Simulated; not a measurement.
C₂H₇GaOSi, SMILES `O/[C]([GaH2])=C/[SiH3]` at its PBE0-D4/def2-TZVP geometry, where that method's forces vanish. Total charge 0; spin multiplicity 1.

```xyz
12

O     0.1738   -2.3034   -0.4005
C    -0.0112   -0.9613   -0.2108
Ga   -1.7015   -0.2508   -0.9470
C     0.9549   -0.2912    0.4393
Si    1.0038    1.5077    0.8489
H    -0.5786   -2.6712   -0.8742
H    -2.5276   -1.4141   -1.6289
H    -2.2138    1.2165   -0.9034
H     1.8110   -0.8903    0.7614
H    -0.2150    2.2004    0.3578
H     1.1054    1.7062    2.3212
H     2.1988    2.1514    0.2361
```

Q: What forces (eV/Å) does r2SCAN-D4/def2-TZVPP give on these atoms in the Gaussian-basis code of the program? (Estimate.)

A: the program gave:
```
O1   0.102 -0.318 -0.013
C2  -0.302  0.181 -0.123
Ga3 -0.070  0.021 -0.032
C4   0.194  0.186  0.144
Si5 -0.005  0.014  0.001
H6  -0.049 -0.007 -0.027
H7   0.059  0.079  0.048
H8   0.030 -0.123 -0.010
H9   0.015 -0.014  0.003
H10  0.039 -0.013  0.017
H11  0.006  0.002 -0.026
H12 -0.018 -0.008  0.019
```

Wall-clock times of runs on this molecule (12 atoms): PBE0-D4/def2-TZVPP single point, 3.3 s; PBE0-D4/def2-TZVP vibrational analysis, 3 min. They ran on 4 threads of Intel Xeon Platinum 8581C. The hosts were shared with other jobs. The program was a development build.
